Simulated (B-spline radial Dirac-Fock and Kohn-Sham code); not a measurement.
Levels of muonic ²⁸²Ds

Nucleus: ²⁸²Ds, Gaussian distribution, rms radius 6.0522 fm (empirical formula).

Input of the calculation (task.json; shells as n, l, electrons):

```json
{"items": [{
  "Z": 110,
  "q": 0,
  "cfg": [[1, 0, 2], [2, 0, 2], [2, 1, 6], [3, 0, 2], [3, 1, 6], [3, 2, 10], [4, 0, 2], [4, 1, 6], [4, 2, 10], [4, 3, 14], [5, 0, 2], [5, 1, 6], [5, 2, 10], [5, 3, 14], [6, 0, 2], [6, 1, 6], [6, 2, 9], [7, 0, 1]],
  "A": 282,
  "rrms": 6.0522,
  "do": "muonic",
  "nuclei": [[282, 282.166174, 6.0522, "empirical formula", "gauss"]]
}]}
```

Command: `python xray2_run.py task.json out`

These are calculated numbers from a radial B-spline solver; the model is the Dirac equation of a negative muon with reduced mass in the field of a spherical finite nucleus, with the Uehling potential to all orders; nuclear polarisation, deformation, hyperfine structure, self-energy, higher-order vacuum polarisation, relativistic recoil and electron screening are left out. For strongly deformed nuclei the low levels mix with nuclear rotations, which this model lacks.

```tsv
level	binding (keV)	point nucleus, no QED (keV)	vacuum polarisation (keV)	⟨r⟩ (fm)
1s1/2	15810	42630	97.984	7.2
2s1/2	5972	11260	34.415	19.4
2p1/2	8204	11260	55.898	12.3
2p3/2	7851	8880	51.524	12.9
3s1/2	3024	4712	14.442	38.8
3p1/2	3732	4712	20.198	29.4
3p3/2	3639	4003	19.189	30.2
3d3/2	3971	4003	22.855	22.8
3d5/2	3846	3851	20.887	23.9
4d3/2	2223	2244	10.082	46.3
4d5/2	2173	2179	9.394	47.5
4f5/2	2187	2179	8.699	40.1
4f7/2	2157	2148	8.284	41.0
5f5/2	1399	1395	4.489	70.6
5f7/2	1383	1379	4.290	71.7
5g7/2	1383	1379	3.807	62.4
5g9/2	1374	1370	3.711	63.1
6g7/2	960.3	958.1	2.151	100.1
6g9/2	955.0	952.9	2.098	100.9
6h9/2	954.7	952.9	1.840	89.3
6h11/2	951.3	949.4	1.812	89.9
```

Problem. By how much does the finite nuclear size lower the 1s binding energy?

Solution. By 26920 keV, 63.15 % of the point-nucleus value (point value plus vacuum polarisation less the binding energy). The 1s orbit has ⟨r⟩ = 7.2 fm.
